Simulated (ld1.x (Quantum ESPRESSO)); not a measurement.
Building the PAW potential for curium (Cm) (PBE, scalar-relativistic).

ld1.x (Quantum ESPRESSO) 7.5 was run on this input:

```
&input
   title='Cm', zed=96., rel=1, dft='PBE', iswitch=3,
   config='[Rn] 5f7 6d1 7s2 7p0',
   nld=3, rlderiv=3.95, eminld=-6.0, emaxld=5.0, deld=0.02
 /
 &inputp
   pseudotype=3, lpaw=.true., tm=.true., lloc=-1, rcloc=3.35,
   nlcc=.true., new_core_ps=.true., rcore=1.55,
   which_augfun='PSQ', rmatch_augfun_nc=.true.,
   file_pseudopw='Cm.UPF', file_wfcaegen='ae.wfc', file_wfcncgen='nc.wfc', file_beta='beta', file_chi='chi', file_wfcusgen='us.wfc'
 /
6
6S  1  0   2.00   0.00  1.85  2.00  0.0
7S  2  0   2.00   0.00  1.85  2.00  0.0
6P  2  1   6.00   0.00  2.65  2.90  0.0
7P  3  1   0.00   0.00  2.65  2.90  0.0
6D  3  2   1.00   0.00  3.20  3.65  0.0
6D  3  2   0.00   2.20  3.20  3.65  0.0
 &test
   configts(1)='6s2 6p6 6d1 7s2 7p0'
 /
```

Command:

```bash
ld1.x < Cm.in > Cm.out
```

Output (shortened: banner, matrices, multipoles, cross overlaps and the repeated all-electron block are left out):

```
Program LD1 v.7.5
     --------------------------- All-electron run ----------------------------

     Cm
     scalar relativistic calculation

     atomic number is 96.00
     dft =PBE   lsd =0 sic =0 latt =0  beta=0.20 tr2=1.0E-14
     Exchange-correlation= PBE
                           (   1   4   3   4   0   0   0)
     mesh =1295 r(mesh) = 100.54967 a.u. xmin = -7.00 dx = 0.01250
     1 Ry =  13.60569312 eV, c = 137.03599908

     n l     nl                  e(Ry)          e(Ha)          e(eV)
     1 0     1S 1( 2.00)     -9480.2851     -4740.1425   -128985.8495
     2 0     2S 1( 2.00)     -1802.1916      -901.0958    -24520.0662
     2 1     2P 1( 6.00)     -1471.7735      -735.8868    -20024.4991
     3 0     3S 1( 2.00)      -461.4382      -230.7191     -6278.1860
     3 1     3P 1( 6.00)      -370.7350      -185.3675     -5044.1065
     4 0     4S 1( 2.00)      -120.7101       -60.3550     -1642.3446
     4 1     4P 1( 6.00)       -91.1636       -45.5818     -1240.3438
     3 2     3D 1(10.00)      -297.6655      -148.8328     -4049.9459
     5 0     5S 1( 2.00)       -27.5122       -13.7561      -374.3226
     5 1     5P 1( 6.00)       -18.1903        -9.0951      -247.4914
     4 2     4D 1(10.00)       -63.3729       -31.6865      -862.2323
     6 0     6S 1( 2.00)        -4.1198        -2.0599       -56.0523
     5 2     5D 1(10.00)        -8.8965        -4.4482      -121.0430
     4 3     4F 1(14.00)       -34.5674       -17.2837      -470.3137
     6 1     6P 1( 6.00)        -1.9073        -0.9536       -25.9496
     5 3     5F 1( 7.00)        -0.4998        -0.2499        -6.7995
     6 2     6D 1( 1.00)        -0.1475        -0.0737        -2.0065
     7 0     7S 1( 2.00)        -0.3327        -0.1663        -4.5265
     7 1     7P 1( 0.00)        -0.0818        -0.0409        -1.1125

     final scf error:  4.9E-15 reached in  34 iterations

     Etot =  -62451.317556 Ry,  -31225.658778 Ha, -849693.461798 eV

     Ekin =   75031.873197 Ry,   37515.936599 Ha, 1020860.641167 eV
     Encl = -159527.234796 Ry,  -79763.617398 Ha,-2170478.601395 eV
     Eh   =   23064.046772 Ry,   11532.023386 Ha,  313802.342558 eV
     Exc  =   -1020.002730 Ry,    -510.001365 Ha,  -13877.844128 eV

     normalization and overlap integrals

     s(1S/1S) =  1.000000  <r> =   0.0128  <r2> =    0.0002  r(max) =   0.0075
     s(2S/2S) =  1.000000  <r> =   0.0536  <r2> =    0.0034  r(max) =   0.0450
     s(2P/2P) =  1.000000  <r> =   0.0506  <r2> =    0.0031  r(max) =   0.0392
     s(3S/3S) =  1.000000  <r> =   0.1385  <r2> =    0.0220  r(max) =   0.1285
     s(3P/3P) =  1.000000  <r> =   0.1439  <r2> =    0.0240  r(max) =   0.1318
     s(4S/4S) =  1.000000  <r> =   0.2986  <r2> =    0.1006  r(max) =   0.2860
     s(4P/4P) =  1.000000  <r> =   0.3237  <r2> =    0.1189  r(max) =   0.3082
     s(3D/3D) =  1.000000  <r> =   0.1312  <r2> =    0.0201  r(max) =   0.1079
     s(5S/5S) =  1.000000  <r> =   0.6128  <r2> =    0.4196  r(max) =   0.5831
     s(5P/5P) =  1.000000  <r> =   0.6923  <r2> =    0.5377  r(max) =   0.6526
     s(4D/4D) =  1.000000  <r> =   0.3351  <r2> =    0.1291  r(max) =   0.3082
     s(6S/6S) =  1.000000  <r> =   1.3433  <r2> =    2.0162  r(max) =   1.2345
     s(5D/5D) =  1.000000  <r> =   0.8043  <r2> =    0.7343  r(max) =   0.7303
     s(4F/4F) =  1.000000  <r> =   0.3275  <r2> =    0.1250  r(max) =   0.2653
     s(6P/6P) =  1.000000  <r> =   1.6819  <r2> =    3.1899  r(max) =   1.4891
     s(5F/5F) =  1.000000  <r> =   1.2305  <r2> =    1.8751  r(max) =   0.9145
     s(6D/6D) =  1.000000  <r> =   3.2064  <r2> =   12.6184  r(max) =   2.2494
     s(7S/7S) =  1.000000  <r> =   3.8264  <r2> =   16.6147  r(max) =   3.2322
     s(7P/7P) =  1.000000  <r> =   5.9891  <r2> =   41.5126  r(max) =   4.8218

     ------------------------ End of All-electron run ------------------------

     --------------------- Generating PAW atomic setup --------------------

      Generating local potential from pseudized AE potential:
      Matching radius rcloc =   3.3500

      Local pseudo, rcloc= 3.356 Estimated cut-off energy=     2.16 Ry

      Computing core charge for nlcc:

       r > 1.57 : true rho core
      Core charge pseudized with two Bessel functions
      Integrated core pseudo-charge :  13.70
      Wfc-us  6S rcutus= 1.985  Estimated cut-off energy=    13.86 Ry
      Wfc-us  7S rcutus= 1.985  Estimated cut-off energy=    27.06 Ry
      Wfc-us  6P rcutus= 2.888  Estimated cut-off energy=    10.46 Ry
      Wfc-us  7P rcutus= 2.888  Estimated cut-off energy=    19.47 Ry
      Wfc-us  6D rcutus= 3.617  Estimated cut-off energy=     8.81 Ry
      Wfc-us  6D rcutus= 3.617  Estimated cut-off energy=     9.13 Ry

     Required augmentation: PSQ   radius:    3.650000
      Problem with multipole  5  2:  5  2 l3=  4     -0.0000110

     Q pseudized with Bessel functions
     Expected ecutrho=     106.8466 due to l1=  0   l2=  2

     Estimated PAW energy =-1076.881988 Ryd

     ------------------- End of pseudopotential generation -------------------

     Computing logarithmic derivative in   3.97260
     Computing logarithmic derivative in   3.97260
     Computing the partial wave expansion
     R is outside the sphere for l=    0 j= 0.00
     R is outside the sphere for l=    0 j= 0.00
     R is outside the sphere for l=    1 j= 0.00
     R is outside the sphere for l=    1 j= 0.00
     R is outside the sphere for l=    2 j= 0.00
     R is outside the sphere for l=    2 j= 0.00

     ---------------------- Testing the pseudopotential ----------------------

     Cm
     scalar relativistic calculation

     atomic number is 96.00   valence charge is 11.00
     dft = SLA  PW   PBX  PBC   lsd =0 sic =0 latt =0  beta=0.20 tr2=1.0E-14
     mesh =1295 r(mesh) = 100.54967 xmin = -7.00 dx = 0.01250

     n l     nl             e AE (Ry)        e PS (Ry)    De AE-PS (Ry)
     1 0     6S   1( 2.00)       -4.11977       -4.11972       -0.00004
     2 1     6P   1( 6.00)       -1.90726       -1.90723       -0.00004
     3 2     6D   1( 1.00)       -0.14747       -0.14746       -0.00001
     2 0     7S   1( 2.00)       -0.33269       -0.33268       -0.00000
     3 1     7P   1( 0.00)       -0.08176       -0.08176       -0.00000

     eps = 2.4E-17  iter =  6

     Etot =  -62451.317556 Ry,  -31225.658778 Ha, -849693.461798 eV
     Etotps = -1076.881988 Ry,    -538.440994 Ha,  -14651.725865 eV

     Ekin =     174.050152 Ry,      87.025076 Ha,    2368.072961 eV
     Encl =    -284.446412 Ry,    -142.223206 Ha,   -3870.090588 eV
     Ehrt =      53.517173 Ry,      26.758586 Ha,     728.138230 eV
     Ecxc =   -1020.002902 Ry,    -510.001451 Ha,  -13877.846467 eV
     (Ecc =     -22.319825 Ry,     -11.159912 Ha,    -303.676687 eV)

     ---------------------- End of pseudopotential test ----------------------
```

Generation and configuration tests took about 2 s on one core of a shared server CPU.
